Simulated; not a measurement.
Energy difference R1 + 2 R2 → P1 + 2 P2, each structure at its B3LYP-D3(BJ)/def2-SVP stationary point, reached from a drawn start (curvature not checked).
P1, C4H14Al2O2 (SMILES [CH3][Al]([CH3])[OH].[CH3][Al]([CH3])[OH]) (charge 0, multiplicity 1, Z-matrix in Å and degrees):
```
O
H 1 0.9634
Al 1 1.8838 2 123.40
Al 1 1.8838 2 123.40 3 -131.58
O 3 1.8839 1 80.83 2 -140.70
H 5 0.9635 3 123.39 1 -140.76
C 3 1.9611 1 109.24 2 -29.22
H 7 1.1039 3 112.05 1 -46.89
H 7 1.1045 8 107.10 3 123.00
H 7 1.1051 8 107.26 9 113.66
C 3 1.9611 1 113.16 2 112.24
H 11 1.1039 3 112.04 1 41.09
H 11 1.1045 12 107.11 3 122.96
H 11 1.1051 12 107.25 13 113.66
C 4 1.9611 1 109.18 2 29.17
H 15 1.1039 4 112.03 1 47.61
H 15 1.1044 16 107.12 4 -123.02
H 15 1.1051 16 107.26 17 -113.67
C 4 1.9611 1 113.19 2 -112.28
H 19 1.1039 4 112.02 1 -40.41
H 19 1.1044 20 107.13 4 -123.02
H 19 1.1051 20 107.25 21 -113.67
```
R1, C4H16Al2N2 (SMILES [CH3][Al]([CH3])[NH2].[CH3][Al]([CH3])[NH2]) (charge 0, multiplicity 1, Z-matrix in Å and degrees):
```
N
H 1 1.0220
H 1 1.0220 2 106.22
Al 1 1.9786 2 114.54 3 127.42
C 4 1.9691 1 109.68 2 -131.56
H 5 1.1047 4 112.14 1 -167.44
H 5 1.1047 6 106.43 4 122.95
H 5 1.1053 6 106.82 7 113.84
C 4 1.9691 5 124.39 6 59.80
H 9 1.1047 4 112.13 5 -59.82
H 9 1.1047 10 106.43 4 -122.94
H 9 1.1053 10 106.82 11 -113.84
Al 1 1.9787 2 114.52 3 -127.40
C 13 1.9691 1 109.70 2 131.54
H 14 1.1047 13 112.13 1 -73.17
H 14 1.1047 15 106.43 13 122.93
H 14 1.1053 15 106.82 16 113.84
C 13 1.9691 14 124.37 15 59.60
H 18 1.1047 13 112.12 14 59.69
H 18 1.1047 19 106.43 13 122.93
H 18 1.1053 19 106.82 20 113.84
N 13 1.9786 14 109.70 15 -167.65
H 22 1.0220 13 114.55 14 -8.55
H 22 1.0220 23 106.22 13 127.41
```
R2: H2O (SMILES O), charge 0, multiplicity 1.
P2: NH3 (SMILES N), charge 0, multiplicity 1.

P less R. No zero-point or thermal terms. One arrangement of each flexible species, with no search for the lowest. No counterpoise correction.

Correlated levels freeze the cores.

Codes used: the program. All values are computed, each at the level named.

Total energies in hartree:

```json
[
 {"structure": "P1", "PBE/def2-TZVPP": "-795.858148", "r2SCAN/def2-TZVPP": "-796.315471", "CCSD(T)/cc-pV(D+d)Z": "-794.664839"},
 {"structure": "R1", "PBE/def2-TZVPP": "-756.087782", "r2SCAN/def2-TZVPP": "-756.531181", "CCSD(T)/cc-pV(D+d)Z": "-754.951525"},
 {"structure": "R2", "PBE/def2-TZVPP": "-76.380213", "r2SCAN/def2-TZVPP": "-76.423123", "CCSD(T)/cc-pV(D+d)Z": "-76.241267"},
 {"structure": "P2", "PBE/def2-TZVPP": "-56.510747", "r2SCAN/def2-TZVPP": "-56.548392", "CCSD(T)/cc-pV(D+d)Z": "-56.402647"}
]
```

Task: Work out the reaction energy at each level in kcal/mol (1 hartree = 627.50947 kcal/mol), and say how far PBE/def2-TZVPP lies from CCSD(T)/cc-pV(D+d)Z.

Result: 
- PBE/def2-TZVPP: 2 × (-56.510747) + (-795.858148) − (-756.087782) − 2 × (-76.380213) = -0.031434 hartree = -19.73 kcal/mol
- r2SCAN/def2-TZVPP: 2 × (-56.548392) + (-796.315471) − (-756.531181) − 2 × (-76.423123) = -0.034828 hartree = -21.85 kcal/mol
- CCSD(T)/cc-pV(D+d)Z: 2 × (-56.402647) + (-794.664839) − (-754.951525) − 2 × (-76.241267) = -0.036074 hartree = -22.64 kcal/mol
PBE/def2-TZVPP less CCSD(T)/cc-pV(D+d)Z: 2.91 kcal/mol. CCSD(T)/cc-pV(D+d)Z is the level counted from, the highest shown, and no exact or measured value.
